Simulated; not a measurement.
All-electron atom: Cf3+ in [Rn] 5f9.

Calculated with a radial shooting solver on a logarithmic mesh with Libxc functionals: scalar-relativistic Kohn-Sham, MS2 meta-GGA, spin-polarised, spherical densities, finite nucleus; open shells are filled with parallel spins first (spin-orbit coupling, left out, can overturn this in heavy ions); meta-GGA in the generalised Kohn-Sham scheme; Fermi nuclear charge, rms radius 5.84 fm (estimated from 0.836 A^(1/3) + 0.57 fm).

Energy parts (eV):
part                       energy
total                  -895552.90
kinetic                1082659.70
electron-nucleus      -2291452.42
Hartree                 327579.63
exchange-correlation    -14339.81

Orbitals (lengths in bohr, moments of r in powers of bohr; r(max) is where P^2 peaks):
| orbital | occ. | eigenvalue (eV) | <r> | r(max) | <r^2> |
|---|---|---|---|---|---|
| 1s up | 1 | -135592.2 | 0.01239 | 0.007206 | 0.0002178 |
| 1s down | 1 | -135592.2 | 0.01239 | 0.007206 | 0.0002178 |
| 2s up | 1 | -26025.32 | 0.05196 | 0.04367 | 0.003224 |
| 2s down | 1 | -26025.30 | 0.05196 | 0.04367 | 0.003224 |
| 2p up | 3 | -21109.77 | 0.04935 | 0.03806 | 0.002991 |
| 2p down | 3 | -21109.74 | 0.04935 | 0.03806 | 0.002991 |
| 3s up | 1 | -6729.869 | 0.1342 | 0.1241 | 0.02067 |
| 3s down | 1 | -6729.386 | 0.1342 | 0.1241 | 0.02067 |
| 3p up | 3 | -5383.226 | 0.1400 | 0.1285 | 0.02278 |
| 3p down | 3 | -5382.636 | 0.1400 | 0.1285 | 0.02277 |
| 3d up | 5 | -4325.523 | 0.1279 | 0.1055 | 0.01909 |
| 3d down | 5 | -4325.000 | 0.1279 | 0.1055 | 0.01909 |
| 4s up | 1 | -1802.093 | 0.2888 | 0.2757 | 0.09404 |
| 4s down | 1 | -1801.755 | 0.2888 | 0.2757 | 0.09405 |
| 4p up | 3 | -1362.726 | 0.3137 | 0.2975 | 0.1117 |
| 4p down | 3 | -1362.434 | 0.3137 | 0.2976 | 0.1116 |
| 4d up | 5 | -958.8587 | 0.3245 | 0.3001 | 0.1210 |
| 4d down | 5 | -958.4465 | 0.3245 | 0.3002 | 0.1210 |
| 4f up | 7 | -546.2992 | 0.3157 | 0.2578 | 0.1159 |
| 4f down | 7 | -545.5838 | 0.3156 | 0.2579 | 0.1158 |
| 5s up | 1 | -433.2583 | 0.5904 | 0.5639 | 0.3893 |
| 5s down | 1 | -431.1695 | 0.5895 | 0.5634 | 0.3881 |
| 5p up | 3 | -294.4087 | 0.6672 | 0.6299 | 0.4992 |
| 5p down | 3 | -291.7715 | 0.6660 | 0.6289 | 0.4974 |
| 5d up | 5 | -158.0337 | 0.7719 | 0.7036 | 0.6760 |
| 5d down | 5 | -154.9113 | 0.7708 | 0.7017 | 0.6745 |
| 5f up | 7 | -34.1130 | 1.115 | 0.8654 | 1.498 |
| 5f down | 2 | -31.0407 | 1.138 | 0.8656 | 1.573 |
| 6s up | 1 | -85.5383 | 1.286 | 1.182 | 1.846 |
| 6s down | 1 | -82.9622 | 1.297 | 1.186 | 1.877 |
| 6p up | 3 | -52.2889 | 1.589 | 1.421 | 2.830 |
| 6p down | 3 | -50.4386 | 1.609 | 1.433 | 2.902 |

The highest occupied level is 5f down at -31.041 eV. The electron density at the nucleus is 1.148e+07 e/bohr^3 (large components only). The spin density at the nucleus is -1.49 e/bohr^3 (1s 0.05, 2s -3.18, 3s -28.30, 4s 25.44, 5s -63.99, 6s 68.49). The density falls to 0.001 e/bohr^3 at r = 3.36 bohr. For comparison, the ionisation energy in NIST's Atomic Spectra Database is 37.7 eV (semi-empirical). In exact Kohn-Sham theory the highest level is minus the ionisation energy, but local and semilocal functionals leave it too shallow, through self-interaction and a potential that decays too fast; potentials with the right tail come closer. Summed over all electrons, <r^2> = 49.16 bohr^2, which gives a Langevin (diamagnetic) susceptibility term of -38.9 x 10^-6 cm^3/mol.

The run behind this took 0.32 s (wall time) on one thread (processor not recorded).
